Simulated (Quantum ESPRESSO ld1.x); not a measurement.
The numbers below are computed, except where a source is named.
Np27+, configuration [Kr] 4d10 4f14 5s2 5p4. Level of theory: scalar-relativistic Kohn-Sham, relativistic LDA (MacDonald-Vosko exchange, VWN5 correlation), spin-unpolarised, spherical densities, point nucleus (ld1.x of Quantum ESPRESSO 7.5). Some entries of the table are withheld. Estimate them.

orbital,occ.,eigenvalue (hartree),r(max) (bohr)
1s,2,-4374.87,0.0080
2s,2,-843.567,0.048
2p,6,(1),0.041
3s,2,-233.166,0.135
3p,6,-194.351,(2)
3d,10,-161.380,0.112
4s,2,-78.3699,0.300
4p,6,-65.5767,0.320
4d,10,-52.9573,0.322
4f,14,(3),0.277
5s,2,-35.1759,0.601
5p,4,-30.6393,0.657

Answer. 
(1) 2p eigenvalue (hartree): -703.588
(2) 3p r(max) (bohr): 0.138
(3) 4f eigenvalue (hartree): -39.6522

Cost: the run behind this needed 1.7 s on one thread (processor not recorded).
